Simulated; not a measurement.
Am IV, 92 electrons, occupied as [Rn] 5f6. Method: scalar-relativistic Kohn-Sham, r2SCAN, spin-polarised, spherical densities, finite nucleus; open shells are filled with parallel spins first (spin-orbit coupling, left out, can overturn this in heavy ions); meta-GGA in the generalised Kohn-Sham scheme; Fermi nuclear charge, rms radius 5.9048 fm; computed with a radial shooting solver on a logarithmic mesh with Libxc functionals. Some entries of the table are withheld. Estimate them.

orbital  occ.  eigenvalue (eV)  <1/r> (bohr^-1)
1s down     1        -125565.8            130.0
1s up       1        -125565.8            130.0
2s down     1        -23830.30            30.69
2s up       1        -23830.29            30.69
2p down     3        -19583.43            25.17
2p up       3        -19583.43            25.17
3s up       1        -6115.233            11.29
3s down     1        -6114.257            11.29
3p up       3        -4941.385            9.747
3p down     3        -4940.363            9.748
3d up       5        -3967.577            8.997
3d down     5        -3966.804            8.998
4s up       1        -1616.058            4.932
4s down     1        -1615.603            4.930
4p up       3        -1231.704            4.311
4p down     3        -1231.414            4.309
4d up       5        -859.5703            3.891
4d down     5        -859.2076            3.890
4f up       7        -472.3861            3.547
4f down     7        -471.5863            3.547
5s up       1        -386.4742            2.232
5s down     1        -383.6903            2.244
5p up       3        -266.7174            1.921
5p down     3        -262.7894            1.933
5d up       5        -143.2495            1.607
5d down     5        -138.3643            1.617
6s up       1         -80.2829           0.9677
6s down     1         -76.2147           0.9474
6p up       3         -50.4702           0.7766
6p down     3         -47.6812           0.7552
5f up       6         -31.0682            1.077
5f down     0         -26.2250            1.054
6d up       0         -22.9906              (1)
7s up       0         -22.2001           0.4084
6d down     0         -21.0595              (2)
7s down     0         -20.4414           0.4046
7p up       0         -15.7103           0.3192

Answer. 
(1) 6d up <1/r> (bohr^-1): 0.5339
(2) 6d down <1/r> (bohr^-1): 0.5230

Timing: the calculation behind this took 0.31 s of wall time on one thread (processor not recorded).
